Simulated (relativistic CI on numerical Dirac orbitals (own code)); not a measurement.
**One change at a time: Md21+**

Base calculation: Dirac-Coulomb-Breit CI, orbitals from a KLI potential per configuration, a model potential for QED, unscaled Slater integrals.

Configurations in the expansion (outside the closed core [Xe] 4f14): 5d¹⁰6s², 5d¹⁰6s5f, 5d¹⁰6s6p, 5d¹⁰6s6d, 5d⁹6s²5f, 5d¹⁰5f6d, 5d¹⁰6s6f, 5d¹⁰5f5g, 5d¹⁰6p6d, 5d¹⁰5f², 5d⁹5f³, 5d¹⁰6p², 5d⁹5f6p², 5d¹⁰5f6p, 5d⁹5f²6p. Double excitations out of closed p, d and f shells are left out; levels of such configurations are missing from the list, as are those of other unlisted configurations, and high levels can miss mixing partners.

The lowest level and the first level of each name with at least 55 % of one term (blank where a level has no safe partner in the second run):

| Level | Base (cm⁻¹) | Shift (cm⁻¹) |
| --- | --- | --- |
| 5d¹⁰6s² ¹S0 | 0 | 0 |
| 5d¹⁰6s5f ³F°2 | 94591 | +3421 |
| 5d¹⁰6s5f ³F°3 | 99302 | +3490 |
| 5d¹⁰6s5f ³F°4 | 123447 | +4442 |
| 5d¹⁰6s5f ¹F°3 | 133266 | +4363 |
| 5d¹⁰5f² ³H4 | 222601 | +6808 |
| 5d¹⁰5f² ³F2 | 235001 | +6750 |
| 5d¹⁰6s6p ³P°0 | 239629 | -2303 |
| 5d¹⁰5f² ³H5 | 249019 | +7792 |
| 5d¹⁰5f² ³F3 | 256828 | +7674 |
| 5d¹⁰6s6p ³P°1 | 257572 | -2240 |
| 5d¹⁰5f² ³H6 | 268261 | +8297 |
| 5d¹⁰5f² ³P0 | 270582 | +6749 |
| 5d¹⁰5f² ³F4 | 285819 | +8686 |
| 5d¹⁰5f² ³P1 | 286078 | +7537 |
| 5d¹⁰5f² ¹I6 | 292879 | +8414 |
| 5d¹⁰5f² ³P2 | 308205 |  |
| 5d¹⁰5f² ¹S0 | 351211 | +8140 |
| 5d¹⁰5f6p ³G3 | 388998 | +1131 |
| 5d¹⁰6s6p ³P°2 | 544156 | +842 |
| 5d¹⁰6s6p ¹P°1 | 577482 | +880 |
| 5d¹⁰6p² ³P0 | 582709 | -4547 |

At this charge transitions that keep the count of f electrons are usually good to a few per cent. Terms inside the open d or f shell come out 10 to 20 % too wide with unscaled integrals. Levels that differ in their count of f electrons can be misplaced by several ten thousand cm⁻¹, since the correlation energy of f electrons is missing or only estimated; rates across such gaps can be off by orders of magnitude.

(1) One thing was changed in a second run, which moved the levels as shown. Which?
A. non-relativistic limit
B. QED terms removed
C. Breit term removed
D. configuration mixing switched off

Results:

(1) C. Breit term removed. The Breit term mainly narrows fine-structure intervals, so removing it widens them.

LS names give the leading component of a level, which can be under half, so a name can repeat, a term be missing and a line seem to break the LS rules.

Of two timed runs behind this, the shorter took 1.9 s of wall time and the longer 2.3 s, on one thread of Intel Xeon Platinum 8375C (Ice Lake). The hosts were shared with other jobs, which can slow a run.
